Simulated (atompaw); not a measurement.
# Building the PAW (atompaw) potential for tantalum (PBEsol, scalar-relativistic).

Ta, PAW, made with atompaw 4.2.0.5 (PBEsol, scalar-relativistic). Core [Kr] 4d10 4f14 5s2, reference 5p6 5d3 6s2 6p0. Waves: 6s (bound): rc 3.00 bohr; 6s channel at 0.85 Ry: rc 3.00 bohr; 5p (bound): rc 1.55 bohr; 6p (bound, empty): rc 2.05 bohr; 5d (bound): rc 1.90 bohr; 5d channel at 4.9 Ry: rc 3.00 bohr. Local part: vpsmatchnc scheme with l = 3 at 1 Ry, radius 2.40 bohr. Core correction: smooth core density matched at 1.90 bohr. Augmentation charge: besselshape compensation charge, radius 2.75 bohr; PAW radius 3.00 bohr; waves and projectors: modrrkj vanderbiltortho.

(1) Does this generation succeed?

## Answers

(1) No. atompaw 4.2.0.5 stopped with "atompaw: The overlap operator has at least one negative eigenvalue!": the overlap operator built from these waves and projectors is not positive definite.

The atompaw run behind this lasted 24 s of wall time on one thread (processor not recorded).
